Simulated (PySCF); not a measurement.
Someone meant to run HF/def2-SVP in PySCF on ITl (SMILES [I][Tl]), singlet, geometry from GFN2-xTB (such geometries of metal compounds can be far from the true shape) (core potentials on I, Tl).

Input for PySCF:
```python
from pyscf import gto, scf

mol = gto.M(
    atom='''
Tl   -0.000000   -0.000000   -1.116443
I     0.000000    0.000000    1.706261
''',
    basis='def2-vp',
    ecp={'I': 'def2-vp', 'Tl': 'def2-vp'},
    charge=0,
    spin=0,
    verbose=4,
)

mf = scf.RHF(mol)
mf.kernel()
```

The log (banner, timings and long lists left out):

```
Traceback (most recent call last):
  File "site-packages/pyscf/gto/basis/__init__.py", line 695, in load
  File "site-packages/basis_set_exchange/api.py", line 213, in get_basis
  File "site-packages/basis_set_exchange/api.py", line 84, in _get_basis_metadata
KeyError: 'Basis set def2-vp does not exist'

During handling of the above exception, another exception occurred:

Traceback (most recent call last):
  File "input.py", line 3, in <module>
  File "site-packages/pyscf/gto/mole.py", line 119, in M
  File "site-packages/pyscf/gto/mole.py", line 2563, in build
  File "site-packages/pyscf/gto/mole.py", line 458, in format_basis
  File "site-packages/pyscf/gto/mole.py", line 493, in converter
  File "site-packages/pyscf/gto/mole.py", line 486, in load
  File "site-packages/pyscf/gto/basis/__init__.py", line 698, in load
pyscf.lib.exceptions.BasisNotFoundError: def2-vp
```

What went wrong, and how is it mended?

The basis name is misspelt as def2-vp. The program stops before any SCF cycle: `pyscf.lib.exceptions.BasisNotFoundError: def2-vp`. Mend: type def2-SVP.
```diff
 ''',
-    basis='def2-vp',
-    ecp={'I': 'def2-vp', 'Tl': 'def2-vp'},
+    basis='def2-svp',
+    ecp={'I': 'def2-svp', 'Tl': 'def2-svp'},
     charge=0,
```
The mended run converges to -468.25397 Eh.
